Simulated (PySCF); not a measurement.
How methods differ on the excitation energy of Po⁺

Po⁺ [Xe] 4f14 5d10 6s2 6p3 (4S) → Po⁺ [Xe] 4f14 5d10 6s2 6p2 6d1 (high-spin determinant), as a difference of total energies. All numbers are calculated (PySCF 2.14, the spin-free X2C one-electron Hamiltonian (Gaussian nucleus), in aug-cc-pwCVTZ-DK3). Correlated levels: valence: [Xe] 4f14 5d10 frozen; valence and next inner shell: [Kr] 4d10 4f14 frozen. The calculations carry no spin-orbit coupling.

```json
{"method": "UHF", "excitation energy (cm⁻¹)": "86914"}
{"method": "LDA", "excitation energy (cm⁻¹)": "82940"}
{"method": "PBE", "excitation energy (cm⁻¹)": "81523"}
{"method": "PBE0", "excitation energy (cm⁻¹)": "83840"}
{"method": "r2SCAN", "excitation energy (cm⁻¹)": "85759"}
{"method": "MP2 (valence)", "excitation energy (cm⁻¹)": "86501"}
{"method": "SCS-MP2 (valence)", "excitation energy (cm⁻¹)": "86523"}
{"method": "MP2 (valence and next inner shell)", "excitation energy (cm⁻¹)": "87424"}
{"method": "SCS-MP2 (valence and next inner shell)", "excitation energy (cm⁻¹)": "86981"}
```

Spin-orbit coupling is strong in these open shells (close to jj coupling). The scalar numbers leave it out and a first-order estimate fails, so it can dominate the gap to the real levels.

The promoted electron is Rydberg-like, and one or two diffuse shells describe it only roughly, which tends to raise the upper state.

One determinant can mix LS terms or lose the atom's symmetry, so its energy needn't be that of a pure term.
